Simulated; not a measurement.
Minus the highest occupied eigenvalue as an estimate of the ionisation energy, Tb40+ to Tb59+. The LB94 potential has the -1/r tail that LDA and GGA lack but no energy functional. All-electron calculation, scalar-relativistic Kohn-Sham, LB94 model potential, spin-polarised, spherical densities, finite nucleus; open shells are filled with parallel spins first (spin-orbit coupling, left out, can overturn this in heavy ions); Fermi nuclear charge, rms radius 5.06 fm. Program: a radial shooting solver on a logarithmic mesh with Libxc functionals.

species,configuration,HOMO,-e(HOMO) (eV),<r> (bohr),"IE, NIST (eV)",kind
Tb40+,[Ar] 3d7,3d down,3071.5,0.204,3078,theory
Tb41+,[Ar] 3d6,3d down,3180.9,0.202,3189,theory
Tb42+,[Ar] 3d5,3d up,3315.1,0.200,3300,theory
Tb43+,[Ar] 3d4,3d up,3428.9,0.198,3458,theory
Tb44+,[Ar] 3d3,3d up,3544.1,0.197,3573,theory
Tb45+,[Ar] 3d2,3d up,3660.3,0.195,3698,theory
Tb46+,[Ar] 3d1,3d up,3777.7,0.193,3814,theory
Tb47+,[Ar],3p,4192.5,0.217,4139,theory
Tb48+,[Ne] 3s2 3p5,3p down,4298.0,0.216,4242,theory
Tb49+,[Ne] 3s2 3p4,3p down,4403.9,0.215,4355,theory
Tb50+,[Ne] 3s2 3p3,3p up,4527.1,0.214,4460,theory
Tb51+,[Ne] 3s2 3p2,3p up,4635.3,0.212,4760,theory
Tb52+,[Ne] 3s2 3p1,3p up,4743.9,0.211,4877,theory
Tb53+,[Ne] 3s2,3s,5126.5,0.216,5103,theory
Tb54+,[Ne] 3s1,3s up,5238.9,0.215,5217,theory
Tb55+,[Ne],2p,11872.8,0.0792,11673,theory
Tb56+,[He] 2s2 2p5,2p down,12160.0,0.0787,11957,theory
Tb57+,[He] 2s2 2p4,2p down,12445.8,0.0781,12272,theory
Tb58+,[He] 2s2 2p3,2p up,12803.9,0.0775,12563,theory
Tb59+,[He] 2s2 2p2,2p up,13100.6,0.0770,13658,theory

Reference values: NIST Atomic Spectra Database (exp. = measured, semi-emp. = semi-empirical, theory = theoretical value adopted there). Open shells are spherical and high-spin; term and fine-structure splittings are not resolved. Spin-orbit splitting is averaged out at the scalar-relativistic level.

Run times: 20 timed runs behind this took 0.07 to 0.13 s of wall time each (median 0.12 s), on one thread (processor not recorded).
